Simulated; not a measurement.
**Two structures, one formula**

The two ends of one reaction step of C2H8GaN, closed shell (PBE0-D4/def2-TZVP).

A:

```
atom    x (Å)    y (Å)    z (Å)
 Ga1  -0.6096  -0.6378   0.9645
  N2   1.1260  -0.5201   0.4245
  C3   1.6578   0.2406  -0.6793
  H4  -0.8579  -1.5610   2.2045
  C5  -1.9400   0.3832  -0.0581
  H6   1.8325  -1.0344   0.9261
  H7   0.8515   0.7787  -1.1839
  H8   2.1415  -0.3935  -1.4335
  H9   2.3932   0.9898  -0.3586
 H10  -2.9178   0.3643   0.4243
 H11  -1.6288   1.4247  -0.1679
 H12  -2.0485  -0.0344  -1.0625
```

B:

```tsv
atom	x (Å)	y (Å)	z (Å)
Ga1	-1.1740	-1.5266	0.0231
N2	0.8547	-0.3869	0.6407
C3	1.6043	-0.0728	-0.5721
H4	0.6092	0.4574	1.1448
C5	-2.0362	0.3498	0.0433
H6	1.3990	-0.9746	1.2599
H7	0.9970	0.5702	-1.2111
H8	1.8007	-0.9965	-1.1197
H9	2.5570	0.4306	-0.3810
H10	-3.0745	0.3272	-0.3017
H11	-2.0417	0.7570	1.0640
H12	-1.4956	1.0654	-0.5902
```

Computed with an electronic-structure code (basis: def2-TZVPP); correlated methods freeze the cores. Filled d shells of the heavier atoms are correlated. The def2 sets are not built for correlating such inner shells, so the correlated values are less sure here. B3LYP uses VWN-RPA correlation.

Question: Which structure is lower at CCSD(T), and by how much? (To be estimated.)

Answer: By the calculation: A, by 17.34 kcal/mol (electronic energy, against the other). By their contacts, A is C₂H₈GaN ([CH3][NH][GaH][CH3]) and B is a complex of CH₃Ga ([CH3][Ga]) + CH₅N ([CH3][NH2]).

All methods give the same order:

| method | E(B) − E(A) (kcal/mol) |
| --- | --- |
| SPW92 | 17.63 |
| PBE-D4 | 13.18 |
| BLYP-D4 | 10.00 |
| r2SCAN-D4 | 17.51 |
| B97M-V | 17.30 |
| PBE0-D4 | 15.16 |
| B3LYP-D4 | 12.11 |
| r2SCAN0-D4 | 17.64 |
| BHLYP-D4 | 14.24 |
| CAM-B3LYP-D4 | 15.82 |
| wB97X-V | 18.15 |
| wB97M-V | 14.32 |
| B2PLYP | 15.65 |
| PBE-QIDH | 19.20 |
| RPA on PBE | 15.81 |
| HF | 15.58 |
| MP2 | 20.33 |
| CCSD | 17.20 |
| CCSD(T) | 17.34 |

The T1 diagnostic stays at or below 0.014. The restricted Hartree–Fock reference is unstable towards an unrestricted one at one or more of these structures.

Labels in which every atom is bracketed show which atoms are joined, not bond orders.

For scale, one of the runs: CCSD(T)/def2-TZVPP, 253 basis functions, launched by `dft run in.yaml --threads 8 --pin off --events-out ev --progress --plain --max-ram 19148MiB`. The run took 110 s on 8 CPU threads of an Arm Neoverse V1 (shared host), with 5.7 GiB of host memory at its peak.
